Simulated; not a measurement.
Reactions of CH9B2NSi (`BN(B)[SiH2]C`).

Calculated with an electronic-structure code (gas phase, PBE0-D4/def2-TZVP geometries, no zero-point term in ΔE). CBS: MP2 limit from def2 TZ/QZ plus the TZ coupled-cluster correction, frozen cores. This one scheme is used for every species. DFT in def2-TZVPP. Elements past krypton have def2 core potentials. For As, Se, Sn outer-core shells are correlated without core-valence functions, which leaves a few kJ/mol of doubt a bond. Scalar relativity is left out up to krypton. Each species was taken in one conformer, which may not be the lowest.

| reaction | CCSD(T)/CBS(def2) (eV) |
| --- | --- |
| `BN(B)[SiH2]C` + `F[SiH2]Cl` → `C[SiH2][SiH](F)Cl` + `BNB` | ? |
| `BN(B)[SiH2]C` + `O[AsH2]` → `C[SiH2][AsH]O` + `BNB` | 0.06 |
| `BN(B)[SiH2]C` + `[NH2][SnH3]` → `[BH2][SnH2][NH2]` + `BN[SiH2]C` | 1.05 |
| `BN(B)[SiH2]C` + `BNC` → `BN(C)[SiH2]C` + `BNB` | -0.08 |
| `BN(B)[SiH2]C` → `BN(B)C` + `[SiH2]` | 3.58 |
| `BN(B)[SiH2]C` + `N=C([SiH3])S` → `BSC(=N)[SiH3]` + `BN[SiH2]C` | -0.07 |
| `BN(B)[SiH2]C` + `CC[SeH]` → `CC[Se][SiH2]C` + `BNB` | -0.33 |
| `BN(B)[SiH2]C` + `CCl` → `BCCl` + `BN[SiH2]C` | ? |
| `BN(B)[SiH2]C` + `B1O[SiH2]1` → `B[SiH]1BO1` + `BN[SiH2]C` | ? |
| `BN(B)[SiH2]C` → `BNB` + `C[SiH]` | 2.78 |

(1) Fill in the missing values. (Best estimate.)

Largest T1 diagnostic: 0.021, for `B[SiH]1BO1`.

Results:

(1) The calculation gave: `BN(B)[SiH2]C` + `F[SiH2]Cl` → `C[SiH2][SiH](F)Cl` + `BNB`: +0.40 eV; `BN(B)[SiH2]C` + `CCl` → `BCCl` + `BN[SiH2]C`: +0.95 eV; `BN(B)[SiH2]C` + `B1O[SiH2]1` → `B[SiH]1BO1` + `BN[SiH2]C`: +0.99 eV.

Wall times of runs on species here (3 to 15 atoms): PBE0-D4/def2-TZVPP single point (22 runs), 0.25 to 8.5 s each on 2 to 4 threads, plus one NVIDIA H100 GPU for one of the runs; PBE0-D4/def2-TZVP vibrational analysis (18 runs), 0.9 s to 3.8 min each on 2 to 4 threads. They ran on various AMD EPYC, Arm Neoverse and Intel Xeon processors (where recorded). Some hosts and some GPUs were shared, so the times are rough. The program was a development build.
